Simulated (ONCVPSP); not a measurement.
# What one change does to a pseudopotential (U, ONCV)

ONCVPSP 4.0.1 input, shortened (lines: element, Z, core and valence counts, functional; n l f; lmax; l rc ep ncon nbas qcut; lloc lpopt rc5 dvloc0; l nproj debl; icmod fcfact rcfact), PBE, fully relativistic:

```
  U 92.00   13    5        4      upf
    1    0    2.00
    2    0    2.00
    2    1    6.00
    3    0    2.00
    3    1    6.00
    3    2   10.00
    4    0    2.00
    4    1    6.00
    4    2   10.00
    4    3   14.00
    5    0    2.00
    5    1    6.00
    5    2   10.00
    5    3    3.00
    6    0    2.00
    6    1    6.00
    6    2    1.00
    7    0    2.00
    3
    0    2.55    0.00    5    8    5.70
    1    2.00    0.00    3    7    3.80
    2    4.00    0.00    4    9    4.60
    3    1.75    0.00    4    9   10.80
    4    5    1.65    0.00
    0    2    1.50
    1    2    0.80
    2    3    3.30
    3    3    0.60
    3    5.75    1.35
```

Open shells are filled in proportion to 2j + 1.

Change: core correction Teter function, fcfact 7.4, rcfact 1.35.

Cutoffs: the cutoffs (Ha) at which the residual kinetic energy of the hardest occupied pseudo-wave falls to 1 and 0.1 mHa per electron; they do not see the model core or the augmentation charge, which bear on the density cutoff. Errors are all-electron minus pseudo energies relative to the spin-unpolarised reference configuration.

Question: How do hardness, ghosts and transferability respond?

Answer: The potential gets neither clearly harder nor softer (41 Ha and 50 Ha → 41 Ha and 50 Ha); the errors of the 3 common tests hardly move; neither file shows a bound ghost. A model core, the more so a compact one, raises the density cutoff, which this test does not measure.

```csv
quantity,base,changed
"cutoff, loose",41 Ha,41 Ha
"cutoff, tight",50 Ha,50 Ha
bound ghosts,none,none
GHOST(+) flags under 300 eV,"s at 26.4 eV, p3/2 at 91.6 eV, p1/2 at 121.1 eV, d5/2 at 220.1 eV","s at 26.4 eV, p3/2 at 91.6 eV, p1/2 at 121.1 eV, d5/2 at 220.1 eV"
tests with a reliable result,3 of 4,3 of 4
"error for 5f3 6s2 6p6 6d1 7s1, meV [ΔE 6.72 eV]",-1.7,-1.7
"error for 5f3 6s2 6p6 6d1 7s0, meV [ΔE 18.76 eV]",-7.9,-8.4
"error for 5f3 6s1 6p6 6d1 7s2, meV [ΔE 52.59 eV]",-57,-60
s: phases at 2.58 bohr within 0.05 rad from the reference energy up to (Ha; the scan ends near 5),0.9,0.9
p3/2: phases at 2.03 bohr within 0.05 rad from the reference energy up to (Ha; the scan ends near 5),2.6,2.6
p1/2: phases at 2.03 bohr within 0.05 rad from the reference energy up to (Ha; the scan ends near 5),2.2,2.2
d5/2: phases at 4.07 bohr within 0.05 rad from the reference energy up to (Ha; the scan ends near 5),0.4,0.4
d3/2: phases at 4.07 bohr within 0.05 rad from the reference energy up to (Ha; the scan ends near 5),0.3,0.3
f7/2: phases at 1.78 bohr within 0.05 rad from the reference energy up to (Ha; the scan ends near 5),to the end of the scan,to the end of the scan
f5/2: phases at 1.78 bohr within 0.05 rad from the reference energy up to (Ha; the scan ends near 5),to the end of the scan,to the end of the scan
"rms error of d²Exc/dni dnj with the model core, mHa",2.62,2.18
```

The phases are scanned on a grid, which can step over a narrow ghost, so a range of agreement may be shorter than given.

Timing: two timed runs behind this took 14 s of wall time each, on one thread (processor not recorded).
